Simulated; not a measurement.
`OC(F)[SiH2][SiH3]` + `CO[SiH2]OC` → `CO[SiH2]O[SiH3]` + `C[SiH2]C(O)F`  (redistribution)

Calculated with an electronic-structure code (gas phase, PBE0-D4/def2-TZVP geometries, no zero-point term in ΔE). CCSD(T)/CBS is the MP2 limit (def2-TZVPP, def2-QZVPP) plus CCSD(T) − MP2 in def2-TZVPP, frozen cores. Functionals use def2-TZVPP. Each species was taken in one conformer, which may not be the lowest.

CCSD(T)/CBS gives -205.3 kJ/mol.

(1) Another level gave -213.4 kJ/mol. Which?
A. B2PLYP/def2-TZVPP
B. PBE0/def2-TZVPP
C. SCS-MP2/def2-TZVPP
D. r2SCAN-D4/def2-TZVPP

Largest T1 diagnostic among the species: 0.013.

Answers

(1) C. SCS-MP2/def2-TZVPP -213.4, PBE0 -184.5, B2PLYP -204.6, r2SCAN-D4 -196.9 kJ/mol.

From PBE to PBE0 (25 % exact exchange), in def2-TZVPP and without D4, ΔE moves by −11.2 kJ/mol.

CCSD(T)/CBS has its own doubt, a few kJ/mol and more with outer-core shells, so smaller differences from it don't rank the levels.

Wall-clock times of runs on species here: CCSD(T)/def2-TZVPP single point (4 runs), 2.5 to 5 min each. They ran on 4 threads of Arm Neoverse V1 or Intel Xeon Platinum 8259CL. Shared hosts; development build.
